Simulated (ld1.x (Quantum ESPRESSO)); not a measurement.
# polonium (Po): TM semilocal pseudisation with PBE, scalar-relativistic reference atom.

Po, norm-conserving Troullier–Martins (semilocal form), made with ld1.x (Quantum ESPRESSO) 7.5 (PBE, scalar-relativistic). Core [Xe] 4f14 5d10, reference 6s2 6p4. Waves: 6s (bound): rc 1.35 bohr; 6d channel at 0.4 Ry: rc 1.30 bohr; 6p (bound): rc 1.70 bohr. Local part: the p channel. Core correction: a·sin(br)/r model core, default radius (core density twice the valence density).

- Cutoffs needed: 120 Ry and 200 Ry (the cutoffs (Ry, on a coarse ladder) from which the occupation-weighted sum of valence levels, in a spherical-Bessel basis at the reference potential, stays within 10 and 1 mRy of its value at 400 Ry)
- Ghost test: ghost state, extra bound levels that the all-electron valence spectrum of the same l lacks: d at -36.9 eV; the semilocal form is local in each channel, so this says nothing of the separable form that plane-wave codes build from it; a true bound ghost makes a file unfit for plane-wave use (spherical-Bessel basis up to 400 Ry, 20 bohr box)
- Largest excitation error: -100 meV (all-electron minus pseudo) for 6s2 6p1, out of 7 test configurations

Timing: the run behind this needed 1.9 s of wall time on one thread (processor not recorded).
